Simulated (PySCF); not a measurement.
Isomers of C6H9FO2 side by side.

PySCF, wB97X-D/def2-SVPD, density fitting, gas phase; each molecule at its own PBE0-D3(BJ)/def2-SVP geometry, one conformer. Singlet excitations by full TDDFT with frozen cores, triplets by Tamm–Dancoff TDDFT and ionisation energies by ΔSCF, from the lowest of the holes tried. 

Torsions of the conformers computed, which needn't be the lowest (atom-mapped SMILES):
- `[CH2:1]=[C:2]([O:3][C@H:4]([CH3:5])[F:6])[C:7]([CH3:8])=[O:9]`: C1–C2–O3–C4 -15°, C2–O3–C4–C5 -169°, C1–C2–C7–C8 -179°
- `[CH3:1][CH2:2][O:3][C:4]1=[C:5]([F:6])[CH2:7][O:8][CH2:9]1`: C1–C2–O3–C4 178°, C2–O3–C4–C5 0°

The conformers of `CO[C@@]1(F)C=COCC1`, `CO[C@@H]1C=COC[C@H]1F`, `C[C@@H]1OCCC(=O)[C@@H]1F`, `F[C@@]1(C2CC2)COCO1`, `C=C[C@@]1(F)COCCO1` and `C[C@@H]1OCCC(=O)[C@H]1F` aren't listed.

Reference: `C[C@@H]1O[C@@H](F)C12COC2`, with HOMO energy -9.57 eV, LUMO energy 2.13 eV, lowest singlet excitation 7.17 eV, lowest triplet excitation 6.89 eV, mean polarisability 73.8 au and vertical ionisation energy 9.95 eV.

Changes against it:

```csv
molecule,Δ electronic energy (kcal/mol),Δ HOMO energy (eV),Δ LUMO energy (eV),Δ lowest singlet excitation (eV),Δ lowest triplet excitation (eV),Δ mean polarisability (au),Δ vertical ionisation energy (eV)
CO[C@@H]1C=COC[C@H]1F,-10.5,+0.92,-0.04,-0.62,-2.58,+4.4,-1.08
CCOC1=C(F)COC1,-5.1,+1.38,+0.07,-1.21,-2.36,+5.4,-1.54
C[C@@H]1OCCC(=O)[C@@H]1F,-33.1,+0.08,-1.43,-2.97,-3.24,+2.3,-0.19
F[C@@]1(C2CC2)COCO1,-16.3,-0.24,+0.21,+0.72,+0.89,+0.5,+0.20
C=C[C@@]1(F)COCCO1,-13.8,+0.23,-0.65,-0.45,-2.42,+4.0,-0.42
C[C@@H]1OCCC(=O)[C@H]1F,-34.1,+0.10,-1.25,-2.80,-3.06,+2.5,-0.21
CO[C@@H]1C=COC[C@@H]1F,-9.9,+0.81,-0.07,-0.50,-2.55,+4.3,-0.98
```

Rows whose labels were lost:

```tsv
row	Δ electronic energy (kcal/mol)	Δ HOMO energy (eV)	Δ LUMO energy (eV)	Δ lowest singlet excitation (eV)	Δ lowest triplet excitation (eV)	Δ mean polarisability (au)	Δ vertical ionisation energy (eV)
P	-21.1	+0.82	-0.04	-0.51	-2.59	+3.8	-0.98
Q	-0.1	0.00	+0.03	0.00	0.00	-0.1	0.00
R	-26.2	+0.28	-1.96	-3.17	-3.50	+7.5	-0.47
```

Problem. Which row belongs to which of `C[C@@H]1O[C@H](F)C12COC2`, `CO[C@@]1(F)C=COCC1` and `C=C(O[C@H](C)F)C(C)=O`?

Solution. P = `CO[C@@]1(F)C=COCC1`, Q = `C[C@@H]1O[C@H](F)C12COC2` and R = `C=C(O[C@H](C)F)C(C)=O`. P and Q are told apart most clearly by the lowest triplet excitation (-2.59 against 0.00 eV); P and R are told apart most clearly by the lowest singlet excitation (-0.51 against -3.17 eV); Q and R are told apart most clearly by the lowest triplet excitation (0.00 against -3.50 eV); P lies nearest to the labelled row of `CO[C@@H]1C=COC[C@H]1F`.

Problem. Which row has the smallest HOMO–LUMO gap and which the largest, and does the HOMO or the LUMO shift more there?

Solution. Smallest, counted from the reference: R, -2.24 eV (HOMO +0.28, LUMO -1.96), the larger shift being that of the LUMO. Largest: `F[C@@]1(C2CC2)COCO1`, +0.45 eV (HOMO -0.24, LUMO +0.21), the larger shift being that of neither alone.

Problem. Fit a straight line for the change of the vertical ionisation energy against that of the mean polarisability over the labelled rows, and test it on P, Q and R.

Solution. Over the 7 labelled rows the slope is -0.345 eV/au, the intercept +0.55 eV, r = -0.94 and the standard error 0.24 eV. P: predicted -0.76, computed -0.98 eV; Q: predicted +0.58, computed 0.00 eV; R: predicted -2.04, computed -0.47 eV. The mean miss is 0.79 eV, against 0.37 eV for guessing the labelled rows' mean: the line is of no use for them.

The pairwise dispersion term of wB97X-D wasn't added to the energies; at a given geometry it leaves orbitals and properties as they are.

Cost: 11 timed runs behind this (TDDFT wB97X-D/def2-SVPD; inputs of 18 atoms) needed 98 s to 18 min of wall time each (median 10 min), on one thread of various Arm Neoverse and Intel Xeon processors. The hosts were shared, so the times are rough.
